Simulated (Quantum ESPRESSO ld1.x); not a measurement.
The numbers below are computed, except where a source is named.
Task: All-electron atom: Fm1.5+ in [Hg] 5f12 6p5.5 7s1 (fractional occupations, a model configuration). Code: ld1.x of Quantum ESPRESSO 7.5. Model: Dirac Kohn-Sham, LDA (Slater exchange, VWN5 correlation), spin-unpolarised, spherical densities, point nucleus; open shells are shared between the two j in proportion to 2j + 1. Some entries of the table are withheld. Estimate them.

orbital,occ.,eigenvalue (eV),<r^2> (bohr^2)
1s1/2,2,-142477.408,0.0002042
2s1/2,2,-27500.337,0.002967
2p1/2,2,-26577.040,0.002004
2p3/2,4,-20726.736,0.003161
3s1/2,2,-7127.853,0.01930
3p1/2,2,-6710.382,0.01719
3p3/2,4,-5332.941,0.02322
3d3/2,4,-4698.330,0.01723
3d5/2,6,-4434.020,0.01881
4s1/2,2,-1907.964,0.08804
4p1/2,2,-1715.972,(1)
4p3/2,4,-1341.784,(2)
4d3/2,4,-1044.830,0.1097
4d5/2,6,-978.533,0.1175
4f5/2,6,-586.784,0.1062
4f7/2,8,-568.367,0.1098
5s1/2,2,(3),0.3590
5p1/2,2,-368.899,(4)
5p3/2,4,-271.391,(5)
5d3/2,4,-157.397,0.6026
5d5/2,6,-143.031,0.6502
6s1/2,2,-72.978,1.749
6p1/2,1.83333,-49.517,2.185
6p3/2,3.66667,-34.489,3.144
5f5/2,5.14286,-18.999,(6)
5f7/2,6.85714,-17.009,(7)
7s1/2,1,-13.758,11.79

Result: 
(1) 4p1/2 <r^2> (bohr^2): 0.08693
(2) 4p3/2 <r^2> (bohr^2): 0.1128
(3) 5s1/2 eigenvalue (eV): -447.962
(4) 5p1/2 <r^2> (bohr^2): 0.3830
(5) 5p3/2 <r^2> (bohr^2): 0.4982
(6) 5f5/2 <r^2> (bohr^2): 1.451
(7) 5f7/2 <r^2> (bohr^2): 1.574

Time and hardware: the run behind this needed 1.9 s on one thread (processor not recorded).
